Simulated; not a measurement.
Isolated molecules relaxed with PBE0-D4/def2-TZVP; ΔE leaves out vibrations. CCSD(T)/CBS adds triple-zeta CCSD(T) − MP2 to the extrapolated MP2 energy (def2 sets, frozen cores). This one scheme is used for every species. Functionals use def2-TZVPP. For Br outer-core shells are correlated without core-valence functions, which leaves a few kJ/mol of doubt a bond. Scalar relativity is left out up to krypton.

Reaction (ligand exchange at a Zn–Br bond): `[Cl][Zn][Br]` + H–F → `[F][Zn][Cl]` + HBr

CCSD(T)/CBS gives +0.88 eV.

**Question.** Another level gave +0.77 eV. Which?
A. PBE0/def2-TZVPP
B. CCSD/def2-TZVPP
C. CAM-B3LYP-D4/def2-TZVPP
D. BLYP-D4/def2-TZVPP

**Answer.** C. CAM-B3LYP-D4 0.77, PBE0 0.89, CCSD/def2-TZVPP 0.84, BLYP-D4 0.70 eV.

Largest T1 diagnostic among the species: 0.016.

Leaving LDA and LC-ωPBE aside and taking each functional with its dispersion term where it has one, the values, not all of them listed here, spread over 0.23 eV, from BLYP-D4 to PBE-QIDH. LDA lies +0.04 eV from PBE without D4. At CCSD(T), def2-SVP lies −0.10 eV from the extrapolated value and def2-TZVPP −0.05 eV.

Wall-clock times of runs on species here (2 to 3 atoms): CCSD(T)/def2-SVP single point (2 runs), 0.15 to 0.45 s each on 2 threads; PBE0-D4/def2-TZVP vibrational analysis (4 runs), 1.2 to 23 s each on 2 to 4 threads. They ran on various AMD EPYC and Arm Neoverse processors (where recorded). Some hosts were shared, so the times are rough. The program was a development build.
